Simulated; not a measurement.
Reactions of F2H4O2Si2, SMILES `O[SiH2]O[SiH](F)F`.

Computed with an electronic-structure code on PBE0-D4/def2-TZVP structures; ΔE is electronic, products minus reactants. CBS: MP2 limit from def2 TZ/QZ plus the TZ coupled-cluster correction, frozen cores. This one scheme is used for every species, atoms too. Functionals use def2-TZVPP. Open shells (•) are unrestricted, without spin–orbit coupling. Spin–orbit coupling would lower the free atoms: a little for F, O, Si. Bonds to Ge are less sure, by a few kJ/mol each and by 10 to 20 or more in all where they break to atoms, as the def2 sets lack core-valence functions. Scalar relativity is left out up to krypton. Each species was taken in one conformer, which may not be the lowest.

```tsv
reaction	MP2/CBS(def2) (kJ/mol)	ωB97X-V (kJ/mol)	CCSD(T)/CBS(def2) (kJ/mol)
`O[SiH2]O[SiH](F)F` → 2 F• + 4 H• + 2 O• + 2 Si•	4216	4062	4087
`O[SiH2]O[SiH](F)F` + H₂S → `F[SiH](F)O[SiH2]S` + H₂O	41	47	44
`O[SiH2]O[SiH](F)F` + H–F → `F[SiH](F)F` + `O[SiH2]O`	-17	-22	-18
`O[SiH2]O[SiH](F)F` + CH₄ → `C[SiH](F)O[SiH2]O` + H–F	153	154	153
`O[SiH2]O[SiH](F)F` + `[SiH3]S` → `F[SiH](F)S[SiH3]` + `O[SiH2]O`	65	68	70
`O[SiH2]O[SiH](F)F` + H₂ → `O[SiH2]O[SiH2]F` + H–F	146	143	143
`O[SiH2]O[SiH](F)F` → `[OH]`• + `F[SiH](F)O[SiH2]`•	604	562	574
`O[SiH2]O[SiH](F)F` + `[NH2][GeH3]` → `F[SiH](F)[NH][GeH3]` + `O[SiH2]O`	47	47	48
`O[SiH2]O[SiH](F)F` → `F[Si]F` + `O[SiH2]O`	297	285	284
`O[SiH2]O[SiH](F)F` + `O[CH2][GeH3]` → `OC[SiH](F)F` + `O[SiH2][O][GeH3]`	94	83	92
```

Largest T1 diagnostic: 0.015, for `F[Si]F`.

Wall-clock times of runs on species here (2 to 13 atoms): PBE0-D4/def2-TZVPP single point (21 runs), 0.05 to 4.9 s each on 2 to 4 threads, plus one NVIDIA H100 GPU for one of the runs; PBE0-D4/def2-TZVP vibrational analysis (15 runs), 0.15 s to 2 min each on 2 to 4 threads. They ran on various AMD EPYC, Arm Neoverse and Intel Xeon processors (where recorded). Some hosts and some GPUs were shared with other jobs. The program was a development build.
